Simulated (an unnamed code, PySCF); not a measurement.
C₃H₄BrF, SMILES C/C(Br)=C\F. Atoms are numbered in the order given.

```xyz
9

C     -1.6725     0.9225     0.0000
C     -0.2350     0.5421     0.0000
Br     0.1605    -1.3054     0.0000
C      0.7926     1.3926     0.0000
F      0.5959     2.7093     0.0000
H     -2.1847     0.5204     0.8879
H     -1.7679     2.0169     0.0000
H     -2.1847     0.5204    -0.8879
H      1.8461     1.1043     0.0000
```
Charge 0, spin multiplicity 1.

Geometry optimised at PBE0-D3(BJ)/def2-SVP.

Vertical ionisation energy (IE) and electron affinity (EA) in eV. Rows of orbital energies are one-electron estimates. Where ΔSCF, EOM or ADC give a negative EA the extra electron is unbound and the value depends on the basis.

| level | IE | EA |
|---|---|---|
| −ε(HOMO), −ε(LUMO), r2SCAN/def2-TZVP (PySCF) | 6.08 | 0.78 |
| −ε(HOMO), −ε(LUMO), PBE/def2-TZVP (PySCF) | 5.85 | 1.03 |
| ΔSCF, PBE0/def2-SVPD (unnamed code), final states of multiplicity 2 and 2 | 9.27 | -1.18 |
| ΔSCF, PBE/def2-SVPD (unnamed code), final states of multiplicity 2 and 2 | 9.04 | -1.01 |

Q: What vertical singlet–triplet gap does ΔSCF give with PBE0/def2-SVPD (unnamed code) and with PBE/def2-SVPD (unnamed code)? (Estimate from the structure and the level; the computed values follow.)

A: 4.01 and 4.07 eV (triplet above singlet where positive).
